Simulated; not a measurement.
Gas-phase electronic energies from the program, PBE0-D4/def2-TZVP geometries. CBS: MP2 limit from def2 TZ/QZ plus the TZ coupled-cluster correction, frozen cores. This one scheme is used for every species. Functionals use def2-TZVPP. B3LYP here is the variant with VWN-RPA as its local correlation; programs differ in this. For Ge outer-core shells are correlated without core-valence functions, which leaves a few kJ/mol of doubt a bond. Scalar relativity is left out up to krypton. One conformer a species, not always the lowest.

`CC[N]([GeH3])[SiH2]Cl` + `BC` → `B[CH2][GeH3]` + `CCN[SiH2]Cl`  (formal exchange of groups at a Ge–N bond)

Problem. Is it downhill or uphill in electronic energy at CCSD(T)/CBS, and by how much? (Best estimate.)

Solution. The program gave: Uphill: ΔE = +3.5 kJ/mol.

Problem. What do these levels give: BLYP-D4, PBE0, B3LYP, RPA@PBE/def2-TZVPP, HF/def2-QZVPP, SCS-MP2/def2-QZVPP? (An estimate is asked.)

Solution. The calculation gave: BLYP-D4 4.7, PBE0 -7.7, B3LYP -5.5, RPA@PBE/def2-TZVPP 6.6, HF/def2-QZVPP 4.3, SCS-MP2/def2-QZVPP 7.1 kJ/mol.

Problem. What do rigid-rotor, harmonic-oscillator terms from PBE0-D4/def2-TZVP frequencies (298.15 K, 1 bar) make of the CCSD(T)/CBS value? (An estimate is asked.)

Solution. The calculation gave: ΔZPE = +4.9 kJ/mol, ΔH = +6.9 kJ/mol, ΔS = 7 J/(mol·K), ΔG = +4.8 kJ/mol. Modes under 50 cm⁻¹ make the entropy rough.

Largest T1 diagnostic among the species: 0.011.

The D4 term adds +10.3 kJ/mol with B3LYP and +6.0 kJ/mol with PBE0; it sums over pairs of atoms, weighted by their polarisabilities, and B3LYP, whose exchange is more repulsive, gets the larger term. From BLYP to BHLYP (50 % exact exchange), in def2-TZVPP and without D4, ΔE moves by +6.4 kJ/mol.

Wall times of runs on species here (7 to 16 atoms): BLYP-D4/def2-TZVPP single point (4 runs), 1.9 to 2.4 s each on 2 to 4 threads, plus one NVIDIA H100 GPU for one of the runs; PBE0-D4/def2-TZVP vibrational analysis (4 runs), 38 s to 3 min each on 2 to 4 threads, plus one NVIDIA H100 GPU for one of the runs. They ran on Arm Neoverse V2 or Intel Xeon at 2.8 GHz (where recorded). Some hosts and some GPUs were shared with other jobs. The program was a development build.
